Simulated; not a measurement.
Reactions of `B[SiH](F)[SiH2]N`.

Program: an electronic-structure code. Geometries: PBE0-D4/def2-TZVP. ΔE: electronic, gas phase. CCSD(T)/CBS adds triple-zeta CCSD(T) − MP2 to the extrapolated MP2 energy (def2 sets, frozen cores). This one scheme is used for every species. Functionals use def2-TZVPP. def2 core potentials past Kr. For Ge, In outer-core shells are correlated without core-valence functions, which leaves a few kJ/mol of doubt a bond. Scalar relativity is left out up to krypton. One conformer a species, not always the lowest.

```csv
reaction,HF/CBS(def2) (kcal/mol),B2PLYP (kcal/mol),CCSD/CBS(def2) (kcal/mol),ωB97M-V (kcal/mol)
`B[SiH](F)[SiH2]N` + `CN[SiH3]` → `BN(C)[SiH3]` + `N[SiH2][SiH2]F`,-39.5,-40.8,-39.9,-40.7
`B[SiH](F)[SiH2]N` + `[SiH3]CC[SiH3]` → `BCC[SiH3]` + `N[SiH2][SiH](F)[SiH3]`,-4.2,-6.0,-5.6,-5.5
`B[SiH](F)[SiH2]N` + `[SiH3]N[SiH2]Cl` → `N[SiH2][SiH](F)[SiH3]` + `BN[SiH2]Cl`,-20.7,-24.2,-22.8,-23.7
`B[SiH](F)[SiH2]N` + `COB(C)S` → `N[SiH2][SiH](F)S` + `BB(C)OC`,2.5,2.3,2.2,1.5
`B[SiH](F)[SiH2]N` + H–F → `B[SiH](F)F` + `N[SiH3]`,-46.3,-38.5,-37.3,-37.4
`B[SiH](F)[SiH2]N` + `C=N` → `C=N[SiH2]N` + `B[SiH2]F`,-18.9,-14.6,-14.0,-14.2
`B[SiH](F)[SiH2]N` + `N[SiH2]F` → `BN[SiH2]F` + `N[SiH2][SiH2]F`,-38.3,-37.2,-36.2,-36.8
`B[SiH](F)[SiH2]N` + `BN=C` → `B[SiH](B)F` + `C=N[SiH2]N`,12.9,20.7,18.0,20.1
`B[SiH](F)[SiH2]N` + `[SiH3][GeH2][CH2]S` → `B[CH2][GeH2][SiH3]` + `N[SiH2][SiH](F)S`,-37.1,-41.0,-40.5,-42.7
`B[SiH](F)[SiH2]N` + `[NH2][InH2]` → `N[SiH2][InH2]` + `B[SiH](N)F`,-21.7,-17.9,-18.2,-19.1
```

Q: Give the CCSD(T)/CBS values in the same order. (Estimate.)

A: the program gave: -40.4, -6.0, -23.5, 2.3, -36.0, -13.5, -36.2, 19.0, -41.5, -17.3 kcal/mol.

Largest T1 diagnostic: 0.016, for `BN=C`.

Wall times of runs on species here (2 to 14 atoms): PBE0-D4/def2-TZVPP single point (27 runs), 0.15 to 19 s each; wB97M-V/def2-TZVPP single point (27 runs), 0.55 to 60 s each; PBE0-D4/def2-TZVP relaxation (27 runs), 0.76 s to 2.3 min each; PBE0-D4/def2-TZVP vibrational analysis (20 runs), 1.2 s to 7 min each. They ran on 2 to 4 threads of various AMD EPYC, Arm Neoverse and Intel Xeon processors (where recorded). Some hosts were shared, so the times are rough. The program was a development build.
